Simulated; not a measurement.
Reactions of C3H7ClSi (`[SiH3]CC=CCl`).

Computed with an electronic-structure code on PBE0-D4/def2-TZVP structures; ΔE is electronic, products minus reactants. CBS: MP2 limit from def2 TZ/QZ plus the TZ coupled-cluster correction, frozen cores. This one scheme is used for every species. Double bonds are as drawn, so ΔE can hold a change between cis and trans. DFT in def2-TZVPP. Triplets are unrestricted, without spin–orbit coupling. One conformer a species, not always the lowest.

```csv
reaction,ωB97X-V (kJ/mol),PBE-D4 (kJ/mol),r2SCAN-D4 (kJ/mol),ωB97M-V (kJ/mol),CCSD(T)/CBS(def2) (kJ/mol)
`[SiH3]C/C=C/Cl` + HCl → `Cl/C=C/CCl` + SiH₄,55,54,57,58,58
`[SiH3]C/C=C/Cl` + CH₃OH → `CO/C=C/Cl` + `C[SiH3]`,17,18,16,20,27
`[SiH3]C/C=C/Cl` → `[SiH3]C1(Cl)CC1`,16,27,26,23,28
`[SiH3]C/C=C/Cl` → `[SiH3]/C=C/Cl` + `[CH2]` (triplet),445,441,411,437,434
`[SiH3]C/C=C/Cl` + H₂O → `OC/C=C/Cl` + SiH₄,73,77,78,78,85
`[SiH3]C/C=C/Cl` + `CNC(O)S` → `CNC([SiH3])S` + `OC/C=C/Cl`,36,35,39,36,33
`[SiH3]C/C=C/Cl` → `C[Si@H]1C[C@H]1Cl`,-4,-6,-5,-4,3
```

Largest T1 diagnostic: 0.012, for `CO/C=C/Cl`.

Wall times of runs on species here: CCSD(T)/def2-TZVPP single point (15 runs), 0.25 s to 16 min each. They ran on 2 to 4 threads of various AMD EPYC, Arm Neoverse and Intel Xeon processors (where recorded). Some shared hosts; development build.
